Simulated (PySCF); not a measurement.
Geometries of 2 isomers of C4H10GeS, from PySCF 2.14.0, PBE0-D3(BJ)/def2-SVP geometry optimisation, gas phase. One conformer each, no zero-point energy, no frequencies.

**Question.** Which is lower in electronic energy at this level?
A.
```xyz
16
angstrom
C      3.041    0.008   -1.075
S      2.052   -0.896    0.158
Ge     0.001   -0.277   -0.430
C     -1.483   -1.184    0.497
C     -2.134    0.208    0.690
C     -0.926    1.167    0.559
H      2.990    1.095   -0.921
H      4.083   -0.314   -0.942
H      2.727   -0.236   -2.100
H     -0.051   -0.198   -1.973
H     -2.085   -1.946   -0.017
H     -1.120   -1.606    1.447
H     -2.848    0.398   -0.128
H     -2.699    0.315    1.633
H     -0.415    1.318    1.523
H     -1.120    2.147    0.103
```
B.
```xyz
16
angstrom
C      1.614   -1.717   -1.118
S      1.678   -0.209   -2.137
Ge     0.846    1.249   -0.679
C     -0.912    0.698   -0.084
C     -1.055   -0.177    1.135
C     -1.475    1.255    1.199
H      2.049   -2.526   -1.720
H      0.580   -1.986   -0.859
H      2.208   -1.610   -0.198
H      0.827    2.596   -1.419
H      1.751    1.325    0.574
H     -1.629    0.522   -0.893
H     -1.832   -0.947    1.123
H     -0.150   -0.473    1.675
H     -2.544    1.482    1.226
H     -0.863    1.947    1.786
```

**Answer.** A. That is `C[S][GeH]1[CH2]C[CH2]1`, 8.1 kcal/mol below the other.

| SMILES | atoms numbered as above | E (Eh) | relative (kcal/mol) | relative (kJ/mol) | dipole (D) |
| --- | --- | --- | --- | --- | --- |
| C[S][GeH]1[CH2]C[CH2]1 | [CH3:1][S:2][GeH:3]1[CH2:4][CH2:5][CH2:6]1 | -2632.56009 | 0.0 | 0.0 | 1.34 |
| C[S][GeH2][CH]1CC1 | [CH3:1][S:2][GeH2:3][CH:4]1[CH2:5][CH2:6]1 | -2632.54723 | 8.1 | 33.8 | 2.15 |

As drawn, the lower has a four-membered ring, which the higher lacks; the higher has a three-membered ring, which the lower lacks.

Of two timed runs behind this (PBE0-D3(BJ)/def2-SVP geometry optimisation; inputs of 16 atoms), the shorter took 84 s of wall time and the longer 97 s, on one thread of Arm Neoverse N1 (where recorded). Some hosts were shared, so the times are rough.
